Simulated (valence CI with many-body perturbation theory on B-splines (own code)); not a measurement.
**E1 transitions of Sg73+**

Level of theory: configuration interaction combined with many-body perturbation theory (CI+MBPT): five valence electrons over a frozen Dirac-Fock core [Ar] 3d10, radial functions for each j: 11 s, 11 p, 10 d, 8 f, 5 g, 2 h, with the one-electron correlation potential Σ1, the two-electron term Σ2, the three-electron term Σ3, Breit, model QED; selected CI, second order for the rest, scaled by the run's own slope (own B-spline code, finite nucleus).

No measured spectrum was set against this ion. As an estimate, large intervals hold to a few tenths of a per cent, small ones and those within an open d or f shell to about a per cent. Among the levels kept, up to 2200 cm⁻¹ of a level comes from second order outside the variational space, and about a tenth of that is noise between levels of different J, which matters for small intervals.

Lines 201 to 250 of 574 in falling wavelength, among levels below 1892.3 eV, chosen from the strongest by gf and those to the six lowest levels. Wavelengths and rates use the calculated energies. Electric multipoles are in the length gauge with retardation, E1 and E2 with the static RPA response of the core. Weak lines are less certain than strong ones. Lines between different terms over intervals too small for the method are left out, as are lines whose strength nearly cancels. Where a level lies close to another of its J and parity, the split of strength between their lines is uncertain. The highest levels of a list are the least certain.

Levels are named by their leading jj configuration (3d3/2^4 stands for four electrons in 3d with j = 3/2), which in mixed levels can hold well under half, so a name can repeat and another be missing. Letters in brackets count levels of one name in rising energy.

```csv
λ vac (nm),Upper,Lower,A (s⁻¹),log gf,Branch %
3.023,(4s 4p1/2^2 4d5/2^2) J=3/2,(4s 4p1/2^2 4p3/2 4d5/2) J=1/2,8.79e+11,-0.32,26.0
3.022,(4s^2 4p1/2 4d5/2^2) J=5/2,(4s^2 4p1/2 4p3/2 4d5/2) J=7/2 [b],4.11e+11,-0.47,12.2
3.014,(4s^2 4p1/2 4d5/2 4f7/2) J=9/2 [a],(4s^2 4p1/2 4p3/2 4f7/2) J=7/2 [a],2.97e+11,-0.39,14.9
3.011,(4s^2 4p1/2 4d3/2 4f7/2) J=9/2 [a],(4s 4p1/2^2 4p3/2 4d5/2) J=7/2 [a],7.56e+11,0.01,35.9
3.010,(4s^2 4p1/2 4d5/2^2) J=3/2,(4s^2 4p1/2 4p3/2 4d5/2) J=5/2 [b],2.67e+11,-0.84,7.2
3.004,(4s^2 4p1/2 4d5/2 4f7/2) J=5/2 [b],(4s^2 4p1/2 4p3/2 4f7/2) J=3/2,1.97e+11,-0.80,7.1
3.000,(4s 4p1/2^2 4d3/2 4d5/2) J=7/2 [a],(4s 4p1/2^2 4p3/2 4d3/2) J=5/2 [a],5.03e+11,-0.27,53.7
3.000,(4s^2 4p1/2 4d3/2 4d5/2) J=7/2,(4s^2 4p1/2 4p3/2 4d3/2) J=5/2 [a],4.61e+11,-0.30,50.2
2.998,(4s^2 4p1/2 4p3/2 4d5/2) J=3/2 [a],(4s^2 4p1/2 4p3/2^2) J=3/2,1.01e+12,-0.27,86.6
2.995,(4s 4p1/2^2 4d5/2^2) J=1/2,(4s 4p1/2^2 4p3/2 4d5/2) J=3/2 [b],1.84e+12,-0.31,56.5
2.994,(4s^2 4p1/2 4d5/2 4f7/2) J=9/2 [a],(4s^2 4p1/2 4p3/2 4f7/2) J=9/2 [a],9.61e+10,-0.89,4.8
2.993,(4s 4p1/2^2 4p3/2 4d5/2) J=5/2 [a],(4s 4p1/2^2 4p3/2^2) J=5/2,1.08e+12,-0.06,34.8
2.992,(4s^2 4p1/2 4d5/2 4f5/2) J=5/2 [a],(4s^2 4p1/2 4p3/2 4f5/2) J=5/2 [b],2.85e+11,-0.64,8.3
2.992,(4s^2 4p1/2 4d3/2 4d5/2) J=5/2 [a],(4s^2 4p1/2 4p3/2 4d3/2) J=3/2 [a],3.83e+11,-0.51,19.9
2.991,(4s^2 4p1/2 4d5/2 4f7/2) J=7/2 [b],(4s^2 4p1/2 4p3/2 4f7/2) J=5/2 [b],2.08e+11,-0.65,8.3
2.988,(4s 4p1/2^2 4d3/2 4d5/2) J=5/2 [a],(4s 4p1/2^2 4p3/2 4d3/2) J=3/2 [a],5.46e+11,-0.36,36.9
2.985,(4s^2 4p1/2 4d5/2 4f5/2) J=9/2 [a],(4s^2 4p1/2 4p3/2 4f5/2) J=7/2 [a],1.69e+12,0.35,58.9
2.985,(4s^2 4p1/2 4d5/2 4f5/2) J=3/2 [b],(4s^2 4p1/2 4p3/2 4f5/2) J=1/2,4.61e+11,-0.61,16.1
2.983,(4s^2 4p1/2 4d5/2 4f5/2) J=5/2 [a],(4s^2 4p1/2 4p3/2 4f5/2) J=3/2 [a],4.35e+11,-0.46,12.7
2.982,(4s 4p1/2^2 4d3/2 4d5/2) J=5/2 [a],(4s 4p1/2^2 4p3/2 4d3/2) J=5/2 [a],3.70e+11,-0.53,25.1
2.981,(4s^2 4p1/2 4d3/2 4d5/2) J=3/2 [b],(4s^2 4p1/2 4p3/2 4d3/2) J=1/2 [b],2.45e+11,-0.88,1.1
2.979,(4s^2 4p1/2 4d5/2 4f5/2) J=7/2 [a],(4s^2 4p1/2 4p3/2 4f5/2) J=7/2 [a],4.68e+11,-0.30,15.1
2.979,(4s^2 4p1/2 4d3/2 4d5/2) J=5/2 [a],(4s^2 4p1/2 4p3/2 4d3/2) J=5/2 [a],7.90e+11,-0.20,41.0
2.979,(4s^2 4p1/2 4d5/2 4f5/2) J=7/2 [a],(4s^2 4p1/2 4p3/2 4f5/2) J=5/2 [a],1.23e+12,0.12,39.8
2.977,(4s 4p1/2^2 4p3/2 4d5/2) J=1/2,(4s 4p1/2^2 4p3/2^2) J=1/2,1.66e+12,-0.36,84.5
2.976,(4s 4p1/2^2 4d5/2^2) J=5/2,(4s 4p1/2^2 4p3/2 4d5/2) J=3/2 [a],3.38e+11,-0.57,10.0
2.975,(4s^2 4p1/2 4p3/2 4d5/2) J=5/2 [a],(4s^2 4p1/2 4p3/2^2) J=3/2,2.95e+11,-0.63,26.8
2.974,(4s^2 4p1/2^2 4d5/2) J=5/2,(4s^2 4p1/2^2 4p3/2) J=3/2,1.54e+12,0.09,100.0
2.973,(4s^2 4p1/2 4d3/2 4d5/2) J=3/2 [b],(4s^2 4p1/2 4p3/2 4d3/2) J=3/2 [b],8.06e+11,-0.37,3.7
2.973,(4s^2 4p3/2^2 4d5/2) J=5/2 [b],(4s^2 4p1/2 4p3/2 4f5/2) J=5/2 [a],2.95e+11,-0.63,8.1
2.971,(4s^2 4p1/2 4d5/2 4f7/2) J=5/2 [a],(4s^2 4p1/2 4p3/2 4f7/2) J=7/2 [b],3.51e+11,-0.55,14.6
2.971,(4s^2 4p1/2 4d5/2 4f5/2) J=3/2 [b],(4s^2 4p1/2 4d3/2 4d5/2) J=5/2 [b],4.47e+11,-0.63,15.6
2.970,(4s 4p1/2^2 4d5/2^2) J=1/2,(4s 4p1/2^2 4p3/2 4d5/2) J=1/2,9.36e+11,-0.61,28.8
2.969,(4s 4p1/2 4p3/2^3) J=3/2 [b],(4s 4p1/2^2 4p3/2 4d3/2) J=3/2 [b],3.29e+11,-0.76,2.4
2.969,(4s^2 4p1/2 4d5/2^2) J=1/2,(4s^2 4p1/2 4p3/2 4d5/2) J=1/2,9.90e+11,-0.58,28.2
2.966,(4s^2 4p1/2 4d5/2 4f5/2) J=1/2 [b],(4s^2 4p1/2 4p3/2 4f5/2) J=3/2 [b],1.07e+12,-0.55,36.6
2.963,(4s^2 4p1/2 4d5/2 4f5/2) J=5/2 [a],(4s^2 4p1/2 4p3/2 4f5/2) J=7/2 [a],2.20e+11,-0.76,6.4
2.962,(4s^2 4p1/2 4d5/2 4f5/2) J=5/2 [a],(4s^2 4p1/2 4p3/2 4f5/2) J=5/2 [a],1.85e+11,-0.84,5.4
2.960,(4s^2 4p1/2 4d5/2 4f5/2) J=1/2 [b],(4s^2 4p1/2 4p3/2 4f5/2) J=1/2,1.28e+12,-0.47,43.8
2.959,(4s^2 4p1/2 4p3/2 4d5/2) J=3/2 [b],(4s^2 4p1/2 4p3/2^2) J=1/2,1.57e+12,-0.09,84.1
2.958,(4s^2 4p1/2 4d3/2 4d5/2) J=3/2 [a],(4s^2 4p1/2 4p3/2 4d3/2) J=1/2 [a],2.68e+11,-0.85,17.3
2.958,(4s^2 4p1/2 4d3/2 4d5/2) J=3/2 [a],(4s^2 4p1/2 4p3/2 4d3/2) J=3/2 [a],7.76e+11,-0.39,50.1
2.957,(4s^2 4p1/2 4d5/2 4f5/2) J=3/2 [a],(4s^2 4p1/2 4p3/2 4f5/2) J=3/2 [a],9.65e+11,-0.30,29.8
2.957,(4s 4p1/2^2 4d5/2^2) J=5/2,(4s 4p1/2^2 4p3/2 4d5/2) J=7/2 [a],2.11e+11,-0.78,6.2
2.955,(4s^2 4p1/2 4d5/2^2) J=1/2,(4s^2 4p1/2 4p3/2 4d5/2) J=3/2 [b],2.46e+12,-0.19,70.2
2.955,(4s 4p1/2^2 4d3/2 4d5/2) J=3/2 [a],(4s 4p1/2^2 4p3/2 4d3/2) J=1/2 [a],8.60e+11,-0.35,52.1
2.955,(4s 4p1/2^2 4d5/2^2) J=7/2,(4s 4p1/2^2 4p3/2 4d5/2) J=7/2 [b],7.01e+11,-0.13,19.8
2.952,(4s 4p1/2^2 4p3/2 4d5/2) J=3/2 [b],(4s 4p1/2^2 4p3/2^2) J=1/2,1.29e+12,-0.17,12.9
2.952,(4s^2 4p1/2 4d3/2 4d5/2) J=5/2 [b],(4s^2 4p1/2 4p3/2 4d3/2) J=3/2 [b],1.86e+12,0.16,9.6
2.951,(4s^2 4p1/2 4d5/2 4f7/2) J=3/2 [a],(4s^2 4p1/2 4p3/2 4f7/2) J=5/2 [a],8.26e+11,-0.36,34.2
```

How does gf follow from A for the line at 2.983 nm?

gf = 1.4992 × (2J+1)_upper × A / σ², with σ = 3352691 cm⁻¹ and 2J+1 = 6: gf = 0.348.

The calculation behind this took 5.1 min of wall time on one thread of Arm Neoverse V1. The host was shared with other jobs.
